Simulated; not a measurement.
Task: Neutral darmstadtium: order these configurations by energy. Calculated with a radial shooting solver on a logarithmic mesh with Libxc functionals: scalar-relativistic Kohn-Sham, PBE, spin-polarised, spherical densities, finite nucleus; Fermi nuclear charge, rms radius of each element as measured or else 0.836 A^(1/3) + 0.57 fm. Open shells are filled with parallel spins first. [Rn] 5f14 6d10; [Rn] 5f14 6d7 7s2 7p1; [Rn] 5f14 6d8 7s1 7p1; [Rn] 5f14 6d8 7s2; [Rn] 5f14 6d9 7p1; [Rn] 5f14 6d9 7s1.

Result: From the lowest, in eV above it: [Rn] 5f14 6d8 7s2 0.000; [Rn] 5f14 6d9 7s1 2.097; [Rn] 5f14 6d10 5.014; [Rn] 5f14 6d7 7s2 7p1 5.573; [Rn] 5f14 6d8 7s1 7p1 6.797; [Rn] 5f14 6d9 7p1 9.699.

Run times: 6 timed runs behind this took 0.65 to 5.6 s of wall time each (median 0.7 s), on one thread (processor not recorded).
